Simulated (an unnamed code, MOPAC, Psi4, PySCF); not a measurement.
Two rigid molecules brought together: CHF3 ··· H6Si2 (SMILES FC(F)F and [SiH3][SiH3]). Monomers: optimised at B3LYP-D3(BJ) (def2-TZVP), held rigid. Orientation: a higher rigid-body minimum at GFN2-xTB. R is the distance of the centres of mass, along which the second monomer moves.

Geometry at R = 3.84 Å (first 5 atoms: monomer A):
```
13

F     -0.9127    -0.7869    -0.5376
C      0.0031     0.0520    -0.0345
F      1.1891    -0.5721    -0.0206
F     -0.3373     0.3466     1.2278
H      0.0577     0.9603    -0.6351
Si     2.6864    -0.3553     3.4338
Si     1.3029    -2.2198     3.1091
H      2.4741     0.6376     2.3525
H      4.1119    -0.7652     3.4277
H      2.3842     0.2892     4.7351
H     -0.1231    -1.8122     3.1306
H      1.5264    -3.2193     4.1819
H      1.5945    -2.8553     1.8010
```

Levels of theory: CCSD/aug-cc-pVDZ = unnamed code with CCSD on RHF/aug-cc-pVDZ, frozen core, counterpoise-corrected; RHF/aug-cc-pVTZ, counterpoise-corrected (unnamed code); PBE/def2-TZVP, counterpoise-corrected (Psi4); RHF/3-21G = restricted Hartree-Fock/3-21G, no counterpoise correction (PySCF); AM1, restricted, heats of formation (MOPAC).

Interaction energies in kcal/mol (negative: bound); R is the distance of the centres of mass, d the F4···H11 distance.

```csv
R / Å,d / Å,CCSD/aug-cc-pVDZ,RHF/aug-cc-pVTZ,PBE/def2-TZVP,RHF/3-21G,AM1
3.16,2.40,7.02,10.78,7.55,1.70,21.57
3.47,2.61,1.86,4.50,2.61,-2.55,10.81
3.58,2.69,0.92,3.24,1.67,-3.01,7.63
3.84,2.89,-0.28,1.42,0.40,-2.99,2.85
4.07,3.07,-0.65,0.63,-0.09,-2.39,1.18
4.27,3.23,-0.71,0.28,-0.25,-1.80,0.66
4.49,3.41,-0.67,0.08,-0.31,-1.22,0.41
4.90,3.77,-0.49,-0.04,-0.25,-0.52,0.17
5.42,4.23,-0.29,-0.05,-0.14,-0.17,0.05
6.00,4.76,-0.16,-0.04,-0.05,-0.06,0.01
6.98,5.68,-0.07,-0.02,-0.01,-0.03,0.00
8.38,7.01,-0.02,-0.01,0.00,-0.01,0.00
```

Lowest grid point: CCSD/aug-cc-pVDZ -0.71 kcal/mol at R = 4.27 Å; RHF/aug-cc-pVTZ -0.05 kcal/mol at R = 5.42 Å; PBE/def2-TZVP -0.31 kcal/mol at R = 4.49 Å; RHF/3-21G -3.01 kcal/mol at R = 3.58 Å; AM1 0.00 kcal/mol at R = 8.38 Å.
